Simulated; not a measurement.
Results of a calculation; reference values are marked as such.
Neutral darmstadtium, configuration [Rn] 5f14 6d9 7s1 (a chosen configuration; the ground configuration is not known). Level of theory: Dirac Kohn-Sham, PBEsol, spin-unpolarised, spherical densities, finite nucleus; open shells fill j = l - 1/2 first; Fermi nuclear charge, rms radius 6.05 fm (estimated from 0.836 A^(1/3) + 0.57 fm) (a radial shooting solver on a logarithmic mesh with Libxc functionals).

Radial electron density D(r) = 4 pi r^2 rho(r):

r (bohr)  D(r) (e/bohr)
0.001873          116.9
0.00218           131.3
0.002559          146.7
0.002979          160.7
0.003496          174.1
0.004102          185.1
0.004776          192.5
0.005604          196.2
0.006524          195.4
0.007656          190.4
0.008913          182.6
0.01046           173.6
0.01218           166.8
0.01429           164.8
0.01664           169.8
0.01952           182.6
0.02273           199.0
0.02667           214.8
0.0313            222.0
0.03644           217.2
0.04276           202.3
0.04978           187.9
0.05841           184.3
0.068             196.6
0.0798            216.7
0.0929            225.0
0.109             209.4
0.1269            179.2
0.1489            156.4
0.1748            159.0
0.2035            172.7
0.2388            169.4
0.278             139.0
0.3262            97.66
0.3798            74.11
0.4457            70.01
0.5188            70.90
0.6088            63.98
0.7088            50.93
0.8318            37.29
0.9683            27.66
1.136             20.48
1.333             15.00
1.552             10.84
1.822             7.448
2.121             5.033
2.489             3.162
2.897             1.890
3.4              0.9901
3.958            0.4739
4.645            0.1885
5.407           0.06750
6.346           0.01906
7.387          0.004679
8.669         0.0008372

D(r) has 5 maxima, at r = 0.00588, 0.0318, 0.0914, 0.217, 0.498 bohr, and minima at 0.0138, 0.0557, 0.158, 0.428 bohr, inside which lie 2.23, 10.56, 30.23, 63.50 electrons.

The calculation behind this needed 0.2 s of wall time on one thread (processor not recorded).
